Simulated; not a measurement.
`[OH][Ge]([F])([F])[SiH3]`. The species carries charge 0 and has multiplicity 1.

Z-matrix (Å, degrees):
```
Ge
F 1 1.732
F 1 1.732 2 102.2
O 1 1.752 2 107.7 3 113.2
Si 1 2.377 2 112.8 3 -121.4
H 4 0.962 1 113.6 2 -56.2
H 5 1.481 1 107.7 2 -63.0
H 5 1.481 1 107.7 2 176.9
H 5 1.481 1 107.3 2 56.9
```

(1) What are the harmonic wavenumbers in cm⁻¹ at PBE0-D4/def2-TZVP (finite differences of forces, unscaled)? (Estimate.)

(2) Is this a minimum?

(3) Give the ideal-gas thermochemistry at 298.15 K and 1 bar (rigid rotor, harmonic oscillator; point group Cs, symmetry number 1).

(4) And at 400, 500, 600, 800 and 1000 K?

## Answers

(1) The calculation gave: 69, 106, 114, 160, 239, 247, 270, 371, 524, 525, 699, 708, 747, 860, 911, 931, 932, 2247, 2268, 2269, 3874.

(2) Yes, all 21 modes are real.

(3) Zero-point energy 114.1 kJ/mol; H(298) − E = 138.7 kJ/mol; entropy 380.6 J/(mol·K), of which translation 172.1, rotation 116.0, vibration 92.5; G(298) − E = 25.2 kJ/mol. Modes under 100 cm⁻¹ are hindered rotations or soft bends, so the harmonic entropy is rough.

(4) 
```json
{"T (K)": "400", "H − E (kJ/mol)": "152.0", "S (J/mol/K)": "419.0", "G − E (kJ/mol)": "-15.6"}
{"T (K)": "500", "H − E (kJ/mol)": "166.5", "S (J/mol/K)": "451.2", "G − E (kJ/mol)": "-59.1"}
{"T (K)": "600", "H − E (kJ/mol)": "181.9", "S (J/mol/K)": "479.4", "G − E (kJ/mol)": "-105.7"}
{"T (K)": "800", "H − E (kJ/mol)": "214.9", "S (J/mol/K)": "526.7", "G − E (kJ/mol)": "-206.5"}
{"T (K)": "1000", "H − E (kJ/mol)": "249.9", "S (J/mol/K)": "565.7", "G − E (kJ/mol)": "-315.8"}
```

Wall times of runs on this molecule (9 atoms): PBE0-D4/def2-TZVP relaxation, 23 s; PBE0-D4/def2-TZVP vibrational analysis, 2 min. They ran on 4 threads of Arm Neoverse V2. The hosts were shared, and the program was a development build.
